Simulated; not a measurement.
Results of a calculation; reference values are marked as such.
Species: No V. Configuration: [Xe] 4f14 5d10 5f12 6s1 6p6 7p1 (not the ground configuration).

Code: a radial shooting solver on a logarithmic mesh with Libxc functionals. Model: Dirac Kohn-Sham, LDA (Slater exchange, Perdew-Wang correlation), spin-unpolarised, spherical densities, point nucleus; open shells fill j = l - 1/2 first.

Energy parts (eV):
| part | energy |
|---|---|
| total | -1001043.58 |
| kinetic | 1319279.77 |
| electron-nucleus | -2667120.85 |
| Hartree | 362138.84 |
| exchange-correlation | -15341.35 |

Orbitals (lengths in bohr, moments of r in powers of bohr; <r^-3> diverges for s and p1/2):
| orbital | occ. | eigenvalue (eV) | <r^-3> | <1/r> | small-component weight |
|---|---|---|---|---|---|
| 1s1/2 | 2 | -149949.6 | - | 151.3 | 1.64e-01 |
| 2s1/2 | 2 | -29215.57 | - | 39.19 | 3.94e-02 |
| 2p1/2 | 2 | -28248.47 | - | 38.97 | 3.96e-02 |
| 2p3/2 | 4 | -21755.51 | 51730 | 25.71 | 3.18e-02 |
| 3s1/2 | 2 | -7646.236 | - | 14.01 | 1.37e-02 |
| 3p1/2 | 2 | -7210.058 | - | 13.87 | 1.37e-02 |
| 3p3/2 | 4 | -5673.758 | 13430 | 10.34 | 1.14e-02 |
| 3d3/2 | 4 | -5018.553 | 2417 | 10.24 | 1.13e-02 |
| 3d5/2 | 6 | -4728.689 | 1738 | 9.620 | 1.07e-02 |
| 4s1/2 | 2 | -2098.503 | - | 5.996 | 5.18e-03 |
| 4p1/2 | 2 | -1897.060 | - | 5.871 | 5.07e-03 |
| 4p3/2 | 4 | -1475.992 | 3750 | 4.658 | 4.18e-03 |
| 4d3/2 | 4 | -1167.205 | 648.1 | 4.490 | 3.96e-03 |
| 4d5/2 | 6 | -1093.546 | 451.3 | 4.269 | 3.76e-03 |
| 4f5/2 | 6 | -686.2326 | 118.3 | 4.038 | 3.42e-03 |
| 4f7/2 | 8 | -665.5211 | 109.0 | 3.955 | 3.34e-03 |
| 5s1/2 | 2 | -529.9212 | - | 2.736 | 1.84e-03 |
| 5p1/2 | 2 | -445.9591 | - | 2.618 | 1.73e-03 |
| 5p3/2 | 4 | -334.1052 | 989.3 | 2.149 | 1.38e-03 |
| 5d3/2 | 4 | -213.5204 | 148.2 | 1.934 | 1.16e-03 |
| 5d5/2 | 6 | -197.0556 | 101.0 | 1.844 | 1.08e-03 |
| 5f5/2 | 6 | -62.5617 | 15.88 | 1.383 | 6.48e-04 |
| 5f7/2 | 6 | -59.9031 | 14.27 | 1.347 | 6.20e-04 |
| 6s1/2 | 1 | -117.4699 | - | 1.164 | 4.74e-04 |
| 6p1/2 | 2 | -91.0092 | - | 1.052 | 3.95e-04 |
| 6p3/2 | 4 | -71.1341 | 168.2 | 0.8639 | 2.88e-04 |
| 6d3/2 | 0 | -41.1064 | 16.43 | 0.6545 | 1.68e-04 |
| 6d5/2 | 0 | -39.3059 | 11.06 | 0.6255 | 1.55e-04 |
| 7s1/2 | 0 | -38.3714 | - | 0.5009 | 1.09e-04 |
| 7p1/2 | 1 | -31.3216 | - | 0.4438 | 8.89e-05 |
| 7p3/2 | 0 | -27.3035 | 36.68 | 0.3905 | 7.39e-05 |

The highest occupied level is 7p1/2 at -31.322 eV. The configuration is held as typed, so some empty levels lie below it. The density falls to 0.001 e/bohr^3 at r = 3.95 bohr. Summed over all electrons, <r^2> = 50.25 bohr^2, which gives a Langevin (diamagnetic) susceptibility term of -39.8 x 10^-6 cm^3/mol.

Cost: the run behind this took 0.32 s on one thread (processor not recorded).
